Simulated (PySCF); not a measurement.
Isomers of C2H2N2. Gas-phase values, no solvent. Strings in code marks are SMILES.

The dipole moment from two functionals at the same geometries (B3LYP-D3(BJ)/def2-TZVP), both in PySCF: PBE-D3(BJ)/def2-TZVP and B3LYP-D3(BJ)/def2-TZVP. B3LYP has the VWN-RPA correlation part, as in Gaussian. 

```
species         B3LYP-D3(BJ)/def2-TZVP (D)
--------------  --------------------------
`C=NC#N`                              4.52
`N=C=C=N`                             0.00
`[H]/N=c1\cn1`                        4.01
```

What does PBE-D3(BJ)/def2-TZVP give for each?


- `C=NC#N`: 4.31
- `N=C=C=N`: 0.00
- `[H]/N=c1\cn1`: 3.82
Over these rows, drawn at random from the members with no instability flagged (it was tested for open shells, ions and some series alone), PBE minus B3LYP-D3(BJ): mean -0.13 D, from -0.21 D to 0.00 D.
